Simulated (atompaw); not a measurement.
# PBEsol PAW (atompaw) dataset for Rh, scalar-relativistic all-electron reference.

atompaw 4.2.0.5 was run on this input:

```
Rh 45
GGA-PBESOL scalarrelativistic loggrid 1500 logderivrange -8 5 326
5 5 4 0 0 0
5 0 1
5 1 0
4 2 8
0 0 0
c
c
c
v
v
c
c
v
v
c
v
3
1.75 1.55 1.70 0.95
n
n
y
3.5
n
y
0.25
y
2.2
n
custom rrkj vanderbiltortho sinc
4 1 troulliermartins
1.10
1.75
1.50
1.50
1.40
1.75
1.75
1.75
PWSCFOUT
UPFDX 0.0125d0 UPFXMIN -7.d0 UPFZMESH 45.d0
END
```

Command:

```bash
atompaw < Rh.input > Rh.log
```

The program printed (summary file):

```
Completed calculations for Rh (AE)

 Exchange-correlation type: GGA, Perdew-Burke-Ernzerhof modified (PBEsol)

 Radial integration grid is logarithmic
 r0 =   1.9184428E-04 h =   8.6329924E-03   n =      1500 rmax =   8.0000000E+01

 Scalar relativistic calculation

 AEatom converged in  32 iterations
   nz     =  45.00
   delta  =       1.685069946723E-16

 All Electron Orbital energies:
  n  l      occupancy      energy
  1  0      2.0000000E+00 -1.6923410E+03
  2  0      2.0000000E+00 -2.4536423E+02
  3  0      2.0000000E+00 -4.3826320E+01
  4  0      2.0000000E+00 -6.0585622E+00
  5  0      1.0000000E+00 -3.1794006E-01
  2  1      6.0000000E+00 -2.1993732E+02
  3  1      6.0000000E+00 -3.5468768E+01
  4  1      6.0000000E+00 -3.7028328E+00
  5  1      0.0000000E+00 -5.8507772E-02
  3  2      1.0000000E+01 -2.2095020E+01
  4  2      8.0000000E+00 -4.3755728E-01

 Total energy
   Total                    :    -9563.45413283983908

 ---
 Completed calculations for Rh (SC)

 Exchange-correlation type: GGA, Perdew-Burke-Ernzerhof modified (PBEsol)

 Radial integration grid is logarithmic
 r0 =   1.9184428E-04 h =   8.6329924E-03   n =      1500 rmax =   8.0000000E+01

 Scalar relativistic calculation

 SCatom converged in   1 iterations
   nz     =  45.00
   delta  =       5.713023706602E-17

 Valence Electron Orbital energies:
  n  l      occupancy      energy
   4  0      2.0000000E+00 -6.0585622E+00
   5  0      1.0000000E+00 -3.1794006E-01
   4  1      6.0000000E+00 -3.7028328E+00
   5  1      0.0000000E+00 -5.8507772E-02
   4  2      8.0000000E+00 -4.3755729E-01

 Total energy
   Total                    :    -9563.45413284183269
   Valence                  :     -464.80983357563355

 PAW parameters:
       lmax =            3
         rc =    1.7614502647719004
        irc =         1058
   rc_shape =    1.5608984705985998
    rc_vloc =    1.7016556477016904
    rc_core =   0.95418557311717400
   Vloc: Norm-conserving Troullier-Martins with l= 4;e=   1.0000E+00
   Projector type: RRKJ pseudization + Vanderbilt ortho.
   Sinc^2 compensation charge shape zeroed at   1.5609E+00

 Number of basis functions     8
 No.   n  nodes  l      Energy         Cp coeff         Occ
  1    4    3    0   -0.6058562E+01 -0.1869738E+01  0.2000000E+01
  2    5    4    0   -0.3179401E+00 -0.4524517E+01  0.1000000E+01
  3    4    2    1   -0.3702833E+01 -0.3359411E+01  0.6000000E+01
  4    5    3    1   -0.5850777E-01 -0.6293718E+02  0.0000000E+00
  5    4    1    2   -0.4375573E+00 -0.8205692E+00  0.8000000E+01
  6  999    2    2    0.3500000E+01 -0.3735619E+00  0.0000000E+00
  7  999    0    3    0.2500000E+00  0.2745803E+03  0.0000000E+00
  8  999    1    3    0.2200000E+01  0.7387713E+02  0.0000000E+00

 Eigenvalues of overlap operator (in the basis of projectors):
    1        1.73143457E-02
    2        6.52127686E-02
    3        4.27975463E-01
    4        2.13883524E+00
    5        7.26502697E+00
    6        3.01463038E+01
    7        1.83791409E+02
    8        5.24606903E+03

 Orbital leakage outside PAW augmentation regions
   orb  is_core?  %out_of_sphere
   1 0    T          -0.00
   2 0    T          -0.00
   3 0    T           0.00
   4 0    F           2.48
   5 0    F          92.81
   2 1    T           0.00
   3 1    T           0.00
   4 1    F           5.95
   5 1    F          98.29
   3 2    T           0.00
   4 2    F          32.58

 Summary of PAW energies
   Total valence energy     :   -464.80985298643429
   Smooth energy            :     81.74199475125462
   One center               :   -546.55184773768895
   Smooth kinetic           :     85.71915756957507
   Vloc energy              :    -14.13990353827610
   Smooth exch-corr         :    -29.93537150916894
   One-center xc            :   -242.22198463454419
```

The run took about 7.4 s on one core of a shared server CPU.
